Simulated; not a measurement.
The gradient vanishes at this geometry of FH5O2Si2 (point group C1).

```xyz
10

F     -0.9509     0.3126    -1.8009
O     -1.3927     1.2522     0.6221
Si     1.6403    -0.1746     0.0758
O     -1.3701    -1.3827     0.2535
Si    -0.6739     0.0257    -0.2275
H     -1.3487     2.1379     0.2289
H      2.3014     1.0943    -0.3644
H      2.1851    -1.3082    -0.7322
H      1.9496    -0.4010     1.5207
H     -2.3244    -1.3634     0.4337
```
Charge 0, spin multiplicity 1.

Problem. Is this stationary point a minimum or a saddle point for PBE/def2-TZVP, restricted as run? Give the evidence from the Hessian.

Solution. Minimum. Modes (cm⁻¹): 90, 131, 135, 203, 216, 281, 293, 337, 464, 500, 502, 740, 794, 816, 854, 888, 902, 909, 948, 2158, 2173, 2179, 3738, 3760. Another start of this set ends 18.9 kcal/mol lower at this level (O[SiH2]O[SiH2]F; C1).
